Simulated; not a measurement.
All-electron atom: N in [He] 2s2 2p2 3d1 (not the ground configuration).

Method: Dirac Kohn-Sham, LDA (Slater exchange, Perdew-Wang correlation), spin-unpolarised, spherical densities, finite nucleus; open shells fill j = l - 1/2 first; Fermi nuclear charge, rms radius 2.5582 fm; computed with a radial shooting solver on a logarithmic mesh with Libxc functionals.

Energy parts (hartree):
total: -53.60919
kinetic: 53.40633
electron-nucleus: -124.14543
Hartree: 22.93377
exchange-correlation: -5.80386

Orbitals (lengths in bohr, moments of r in powers of bohr; r(max) is where P^2 peaks):
orbital  occ.  eigenvalue (hartree)  r(max)
1s1/2       2             -14.52735  0.1491
2s1/2       2              -1.06952  0.9910
2p1/2       2              -0.65019  0.9094
2p3/2       0              -0.64930  0.9103
3s1/2       0              -0.12245   4.037
3p1/2       0              -0.07057   5.453
3p3/2       0              -0.07053   5.456
3d3/2       1              -0.02642   8.914
3d5/2       0              -0.02642   8.914

The highest occupied level is 3d3/2 at -0.719 eV. The configuration is held as typed, so some empty levels lie below it. The electron density at the nucleus is 209.4 e/bohr^3. Summed over all electrons, <r^2> = 125.6 bohr^2, which gives a Langevin (diamagnetic) susceptibility term of -99.5 x 10^-6 cm^3/mol. The density falls to 0.001 e/bohr^3 at r = 3.08 bohr.

Time and hardware: the run behind this took 0.08 s of wall time on one thread (processor not recorded).
